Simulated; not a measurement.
Reaction (ligand exchange at a Ge–N bond): `C=[N][GeH]([F])[Cl]` + H–F → `[F][GeH]([F])[Cl]` + `C=N`

Program: an electronic-structure code. Geometries: PBE0-D4/def2-TZVP. ΔE: electronic, gas phase. CCSD(T)/CBS is the MP2 limit (def2-TZVPP, def2-QZVPP) plus CCSD(T) − MP2 in def2-TZVPP, frozen cores. This one scheme is used for every species. Functionals use def2-TZVPP. For Ge outer-core shells are correlated without core-valence functions, which leaves a few kJ/mol of doubt a bond. Scalar relativity is left out up to krypton. Each species was taken in one conformer, which may not be the lowest.

| level | ΔE (kcal/mol) |
| --- | --- |
| B2PLYP | -12.9 |
| CAM-B3LYP | -14.3 |

Task: What does CCSD(T)/CBS give? (Best estimate.)

Result: the program gave: -10.2 kcal/mol. The listed levels differ from it by -2.7, -4.1 kcal/mol.

Largest T1 diagnostic among the species: 0.012.

At CCSD(T), def2-SVP lies −4.3 kcal/mol from the extrapolated value and def2-TZVPP −1.2 kcal/mol. In def2-TZVPP, CCSD(T) changes the Hartree–Fock value by +4.4 kcal/mol (the triples alone add +0.7 kcal/mol) and MP2 changes it by +5.8 kcal/mol. The D4 term adds +2.2 kcal/mol with B3LYP and +1.2 kcal/mol with PBE0; it sums over pairs of atoms, weighted by their polarisabilities, and B3LYP, whose exchange is more repulsive, gets the larger term.

B3LYP here is the variant with VWN-RPA as its local correlation; programs differ in this.

CCSD(T)/CBS has its own doubt, a few kJ/mol and more with outer-core shells, so smaller differences from it don't rank the levels.

Wall times of runs on species here (2 to 8 atoms): PBE0-D4/def2-TZVPP single point (4 runs), 0.15 to 2.9 s each on 2 to 4 threads; CCSD(T)/def2-QZVPP single point (2 runs), 0.75 to 21 s each on 2 threads; CCSD(T)/def2-TZVPP single point (4 runs), 0.25 to 39 s each on 2 to 4 threads; PBE0-D4/def2-TZVP vibrational analysis (4 runs), 1.2 to 76 s each on 2 to 4 threads. The processor was Intel Xeon 6975P-C (where recorded). Some hosts were shared, and the program was a development build.
